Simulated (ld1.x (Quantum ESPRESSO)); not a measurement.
# nitrogen: excitation energies, all-electron against ultrasoft

N (Z = 7), ultrasoft, made with ld1.x (Quantum ESPRESSO) 7.5 (LDA (PZ), scalar-relativistic). Core [He], reference 2s1.5 2p3.5. Waves: 2s (bound): rcut 0.75, rcutus 0.95 bohr; 2s channel at -1 Ry: rcut 0.75, rcutus 0.95 bohr; 2p (bound): rcut 2.05, rcutus 2.40 bohr; 2p channel at 1.3 Ry: rcut 2.05, rcutus 2.40 bohr. Local part: all-electron potential smoothed inside 2.42 bohr (lloc = -1). Core correction: Bessel-smoothed model core inside 0.85 bohr. Augmentation charge: PSQ, radius 0.75 bohr.

Energies are relative to the spin-unpolarised reference configuration 2s1.5 2p3.5; without spin polarisation the order of configurations can differ from experiment. Spin-polarised rows fill each open shell by Hund’s rule, majority spin first.

```tsv
valence configuration	charge	ΔE all-electron (eV)	error AE − PS (meV)
2s2 2p3	0	-5.596	+2.5
2s2 2p2	+1	8.136	+7.0
2s2 2p1	+2	37.105	+39
2s1 2p3	+1	19.588	+1.4
2s1 2p0	+4	161.744	+521
2s0 2p5	0	16.856	+22
2s2 2p0	+3	84.270	+288
2s1.5 2p3.5 (spin-polarised)	0	-3.030	+166
2s2 2p3 (spin-polarised)	0	-8.488	+169
```

Levels in the configuration 2s2 2p2:

```csv
level,all-electron (eV),pseudo (eV)
2s,-32.250,-32.260
2p,-20.817,-20.807
```

Time and hardware: the run behind this needed 0.74 s (wall time) on one thread (processor not recorded).
